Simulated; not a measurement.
Pm2+, configuration [Xe] 4f5 (the NIST ground configuration).

Calculated with a radial shooting solver on a logarithmic mesh with Libxc functionals: scalar-relativistic Kohn-Sham, PBE, spin-polarised, spherical densities, finite nucleus; open shells are filled with parallel spins first (spin-orbit coupling, left out, can overturn this in heavy ions); Fermi nuclear charge, rms radius 4.962 fm.

Energy parts (hartree):
| part | energy |
|---|---|
| total | -10019.5089 |
| kinetic | 10685.5983 |
| electron-nucleus | -24334.3519 |
| Hartree | 3857.7782 |
| exchange-correlation | -228.5334 |

Orbitals (lengths in bohr, moments of r in powers of bohr; <r^-3> diverges for s and p1/2; r(max) is where P^2 peaks):
| orbital | occ. | eigenvalue (hartree) | <r^-3> | <r^2> | r(max) |
|---|---|---|---|---|---|
| 1s down | 1 | -1654.832 | - | 0.0007317 | 0.01479 |
| 1s up | 1 | -1654.832 | - | 0.0007317 | 0.01479 |
| 2s up | 1 | -269.4417 | - | 0.01156 | 0.08380 |
| 2s down | 1 | -269.4412 | - | 0.01156 | 0.08380 |
| 2p up | 3 | -240.6836 | 9577 | 0.009261 | 0.06762 |
| 2p down | 3 | -240.6832 | 9577 | 0.009261 | 0.06762 |
| 3s up | 1 | -59.13120 | - | 0.07758 | 0.2386 |
| 3s down | 1 | -59.07839 | - | 0.07749 | 0.2386 |
| 3p up | 3 | -50.09909 | 1964 | 0.07765 | 0.2338 |
| 3p down | 3 | -50.04656 | 1967 | 0.07754 | 0.2337 |
| 3d up | 5 | -37.71081 | 267.4 | 0.06572 | 0.1918 |
| 3d down | 5 | -37.67035 | 267.9 | 0.06559 | 0.1918 |
| 4s up | 1 | -12.18182 | - | 0.3970 | 0.5521 |
| 4s down | 1 | -12.04328 | - | 0.3967 | 0.5519 |
| 4p up | 3 | -9.21927 | 429.5 | 0.4487 | 0.5763 |
| 4p down | 3 | -9.08011 | 429.6 | 0.4484 | 0.5760 |
| 4d up | 5 | -5.03419 | 48.32 | 0.5505 | 0.6029 |
| 4d down | 5 | -4.89445 | 48.29 | 0.5512 | 0.6024 |
| 5s up | 1 | -2.05362 | - | 2.305 | 1.286 |
| 5s down | 1 | -1.96854 | - | 2.368 | 1.298 |
| 5p up | 3 | -1.33831 | 58.77 | 3.154 | 1.458 |
| 5p down | 3 | -1.27363 | 55.35 | 3.274 | 1.477 |
| 4f up | 5 | -0.59889 | 5.613 | 1.389 | 0.6373 |
| 4f down | 0 | -0.47813 | 5.307 | 1.644 | 0.6393 |

The highest occupied level is 4f up at -16.297 eV. For comparison, the ionisation energy in NIST's Atomic Spectra Database is 22.4 eV (semi-empirical). In exact Kohn-Sham theory the highest level is minus the ionisation energy, but local and semilocal functionals leave it too shallow, through self-interaction and a potential that decays too fast; potentials with the right tail come closer. The spin density at the nucleus is 0.538 e/bohr^3 (1s 0.010, 2s -0.382, 3s -8.188, 4s -0.200, 5s 9.298). The electron density at the nucleus is 5.138e+05 e/bohr^3 (large components only). Summed over all electrons, <r^2> = 41.26 bohr^2, which gives a Langevin (diamagnetic) susceptibility term of -32.7 x 10^-6 cm^3/mol. Spin moment in Bohr magnetons: 5. The density falls to 0.001 e/bohr^3 at r = 3.55 bohr.

Timing: the calculation behind this took 0.23 s of wall time on one thread of Arm Neoverse V2. The host was shared, so the time is rough.
